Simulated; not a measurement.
Values are calculated unless marked as measured or tabulated.
Ionisation of neutral dubnium, [Rn] 5f14 6d3 7s2, to [Rn] 5f14 6d2 7s2 as the strength of local exchange is varied. Level of theory: Dirac Kohn-Sham, Slater X-alpha exchange (alpha = 2/3 is LDA exchange), no correlation, spin-unpolarised, spherical densities, point nucleus; open shells are shared between the two j in proportion to 2j + 1 (a radial shooting solver on a logarithmic mesh with Libxc functionals).

| alpha | E(Db) (hartree) | exchange (hartree) | IE (eV) | -e of the level emptied (eV) | <r> of it (bohr) |
|---|---|---|---|---|---|
| 0.571 | -39677.9493 | -501.9543 | 4.938 | 1.134 (6d5/2) | 2.915 |
| 0.623 | -39723.6896 | -548.3394 | 5.384 | 1.447 (6d5/2) | 2.822 |
| 0.65 | -39747.4614 | -572.4680 | 5.623 | 1.620 (6d5/2) | 2.779 |
| 0.661 | -39757.1506 | -582.3069 | 5.722 | 1.692 (6d5/2) | 2.762 |
| 0.667 | -39762.4367 | -587.6756 | 5.776 | 1.732 (6d5/2) | 2.753 |
| 0.759 | -39843.5832 | -670.1822 | 6.641 | 2.384 (6d5/2) | 2.629 |
| 1.016 | -40071.1927 | -902.5105 | 9.351 | 4.562 (6d5/2) | 2.371 |

NIST Atomic Spectra Database: 6.8 +/- 0.5 eV (theoretical). The Delta-SCF value meets it near alpha = 0.77. Spin polarisation and multiplet splitting are left out, so open shells lie too high by an amount that depends on their filling. Sharing an open shell by 2j + 1 raises it above the true ground level by a part of the spin-orbit splitting, which enters the differences from NIST.

Beside tabulated values, note that spin-unpolarised runs miss the spin-polarisation part of the exchange energy of open shells.

Timing: 14 timed runs behind this took 0.23 to 0.27 s of wall time each (median 0.25 s), on one thread (processor not recorded).
